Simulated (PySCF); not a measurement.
Br$_{2}$Sn, charge +1, doublet, geometry from GFN2-xTB (such geometries of metal compounds can be far from the true shape) (a state made from the parent by changing its charge; the spin is typed, not shown lowest) (core potentials on Sn).

PySCF was given this input:
```python
from pyscf import gto, scf

mol = gto.Mole()
mol.atom = '''
    Sn   -0.02282736   -0.00101572    1.02101170
    Br    1.03639339    1.68673076   -0.70481009
    Br   -1.00378288   -1.68527973   -0.75377805
'''
mol.basis = 'def2-svp'
mol.ecp = {'Sn': 'def2-svp'}
mol.charge = 1
mol.spin = 1
mol.verbose = 4
mol.build()

mf = scf.UHF(mol)
mf.kernel()
```

### Question
What is the computed <S^2> (HF/def2-SVP (PySCF))?

### Answer
0.849

### Question
Predict the total energy from HF/def2-SVP.

### Answer
-10714.654900 Ry

### Question
Estimate the Mulliken (on the basis functions themselves) charges in atom order that HF/def2-SVP returns for this input.

### Answer
Sn1 1.17, Br2 -0.08, Br3 -0.08

### Question
What HOMO energy does HF/def2-SVP give?

### Answer
-15.70 eV

### Question
What number of basis functions does HF/def2-SVP give?

### Answer
90

These values belong to the state on which the SCF converged, which isn't shown to be the lowest.
